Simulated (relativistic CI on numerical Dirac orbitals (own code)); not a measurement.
**Fm93+: sensitivity of the levels to the model**

Base calculation: Dirac-Coulomb-Breit CI, KLI orbitals optimised for each configuration, QED by a radiative potential, unscaled Slater integrals.

Configurations in the expansion (outside the closed core 1s2): 2s²2p³, 2s2p⁴, 2p⁵, 2s²2p²3s, 2s²2p²3p, 2s²2p²3d, 2p⁴3s, 2p⁴3p, 2p⁴3d, 2s2p³3s, 2s2p³3p, 2s2p³3d, 2s²2p²4s, 2s²2p²4p, 2s²2p²4d, 2s²2p²4f, 2s²2p3s², 2s²2p3s3p, 2s²2p3s3d, 2s²2p²5s, 2s²2p3p², 2s²2p²5p, 2s²2p²5d, 2s²2p²5f, 2s²2p²5g, 2s²2p3p3d, 2s2p³4s, 2s2p²3s², 2s²2p3d², 2s2p³4p, 2s2p³4d, 2s2p³4f, 2s2p²3s3p, 2s2p²3s3d, 2s2p²3p², 2s2p²3p3d. Levels of other configurations are missing.

Variants: (1) configuration mixing switched off. Shifts of the energy above 2s²2p³ ²P°3/2, in eV, for the lowest level and the first level of each name with at least 55 % of one term (blank where a level changes its place among those of its configuration and J or its character, or is not in the variant):

```
         Level     Base   Δ(1)
 2s²2p³ ²P°3/2      0.0    0.0
 2s²2p³ ⁴S°3/2   6023.8   -2.5
 2s²2p³ ²D°5/2   6042.0   -2.5
 2s²2p³ ²P°1/2   6133.9   -1.0
   2s2p⁴ ⁴P5/2   6602.0   -2.3
   2s2p⁴ ²S1/2   6770.3   -1.8
   2s2p⁴ ⁴P3/2  12681.6   -3.4
   2s2p⁴ ²D5/2  12723.7   -3.2
   2s2p⁴ ²P1/2  12844.2   -2.8
   2s2p⁴ ²D3/2  12845.2   -2.8
    2p⁵ ²P°3/2  13484.0  -10.0
    2p⁵ ²P°1/2  19567.3   -4.1
2s²2p²3s ⁴P3/2  21774.1   -0.7
2s²2p²3s ²P1/2  21789.5   -1.5
```

At this charge energies of transitions that change n are usually good to better than 1 %, and those within a shell (Δn = 0) to a few per cent.

Ionisation energy from the two ground configurations alone: base 31798.2 eV. The NIST ASD value (theoretical) is 31800 eV.

LS names give the leading component of a level, which can be under half, so a name can repeat, a term be missing and a line seem to break the LS rules.

Run times: of two timed runs behind this, the shorter took 2.7 s of wall time and the longer 2.8 s, on one thread (processor not recorded).
